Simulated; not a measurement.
Question: Charge is removed step by step from the 2s1/2 level of Br, starting from [Ar] 3d10 4s2 4p5. All-electron calculation, Dirac Kohn-Sham, PBEsol, spin-unpolarised, spherical densities, point nucleus; open shells are shared between the two j in proportion to 2j + 1. Program: a radial shooting solver on a logarithmic mesh with Libxc functionals. At the starting occupation the eigenvalue is -1731.0 eV. Estimate the energy to remove one whole electron from this level, the eigenvalue at the end, and how far E(n) bends from a straight line.

Answer: Delta-SCF 1765.4 eV; final eigenvalue -1800.5 eV; the deviation from the straight line is -8.688 eV at 0.5 electron removed, the largest on the grid computed. Slater's transition state (half an electron removed) gives 1765.2 eV. Integrating minus the eigenvalue over the occupation (Janak's theorem) gives 1765.4 eV. The mean slope of the eigenvalue, de/dn, is 69.5 eV per electron.

Time and hardware: 11 timed runs behind this took 0.07 to 0.08 s of wall time each (median 0.08 s), on one thread (processor not recorded).
